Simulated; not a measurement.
Reactions of C₃H₄S (`C#CSC`).

Computed with an electronic-structure code on PBE0-D4/def2-TZVP structures; ΔE is electronic, products minus reactants. CCSD(T)/CBS is the MP2 limit (def2-TZVPP, def2-QZVPP) plus CCSD(T) − MP2 in def2-TZVPP, frozen cores. This one scheme is used for every species. DFT in def2-TZVPP. B3LYP here is the variant with VWN-RPA as its local correlation; programs differ in this. For Br, Se outer-core shells are correlated without core-valence functions, which leaves a few kJ/mol of doubt a bond. Scalar relativity is left out up to krypton. One conformer a species, not always the lowest.

```
                                  reaction  B3LYP-D4 (kJ/mol)  CCSD(T)/CBS(def2) (kJ/mol)
       `C#CSC` + `NBBr` → `CNBBr` + `C#CS`                 32                          32
        `C#CSC` + `OCS` → `C#CSCO` + CH₃SH                 -9                          -7
  `C#CSC` + `N=CCl` → `C#CC(=N)Cl` + CH₃SH                -13                         -13
`C#CSC` + `C#C[SeH]` → `C#C[Se]C` + `C#CS`                 -4                          -5
```

Largest T1 diagnostic: 0.014, for `C#CC(=N)Cl`.

Wall-clock times of runs on species here (5 to 9 atoms): PBE0-D4/def2-TZVPP single point (11 runs), 0.35 to 4 s each; CCSD(T)/def2-QZVPP single point (2 runs), 14 s to 2.2 min each. They ran on 2 to 4 threads of various AMD EPYC, Arm Neoverse and Intel Xeon processors (where recorded). Some hosts were shared, so the times are rough. The program was a development build.
